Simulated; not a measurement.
Species: C4H3OSe (charge 0, doublet). It need not be the lowest isomer of its formula. 
Structure (B3LYP-D3(BJ)/def2-TZVP minimum search):
```xyz
9

O      2.1800     0.5512    -0.7793
C      0.8920     0.6234    -0.3747
C      0.0459     1.6526    -0.4330
C     -1.3056     1.5023    -0.0433
C     -1.5995     0.2429     0.3707
Se    -0.1105    -0.9028     0.2532
H      2.6857    -0.0221    -0.1919
H     -2.0259     2.3078    -0.0508
H     -2.5380    -0.1275     0.7501
```
Charge 0, spin multiplicity 2.

Property: atomisation energy (electronic, to ground-state atoms), in kcal/mol. Cores are frozen in the correlated levels unless marked. UHF or UKS for open shells. Spin-orbit coupling is left out. The frozen core is the preceding noble-gas configuration, with the filled d and f shells of earlier blocks. Non-relativistic. The coupled-cluster limit lacks core correlation, which all-electron functionals hold. CBS(X,Y): correlation extrapolated as X^-3; Hartree-Fock from the larger set.

The UHF reference is spin-contaminated (<S^2> 0.45 over the pure value in the largest basis). 

```json
[
 {"level": "revPBE/def2-TZVPD", "program": "unnamed code", "atomisation energy (kcal/mol)": "918.4"},
 {"level": "PBE0/def2-SVP", "program": "unnamed code", "atomisation energy (kcal/mol)": "941.3"},
 {"level": "HSE06/def2-TZVPD", "program": "unnamed code", "atomisation energy (kcal/mol)": "?"},
 {"level": "B2GP-PLYP-D3(BJ)/def2-TZVPD", "program": "unnamed code + dftd3", "atomisation energy (kcal/mol)": "906.4"},
 {"level": "B2GP-PLYP-D4/def2-TZVPD", "program": "unnamed code + dftd4", "atomisation energy (kcal/mol)": "904.3"},
 {"level": "SCS-MP2/6-31G*", "program": "unnamed code", "atomisation energy (kcal/mol)": "821.0"},
 {"level": "CCSD(T)/CBS(cc-pVTZ,cc-pVQZ)", "program": "unnamed code", "atomisation energy (kcal/mol)": "911.8"}
]
```

Question: Complete the blanks.

Answer: 
- HSE06/def2-TZVPD, atomisation energy (kcal/mol): 932.2
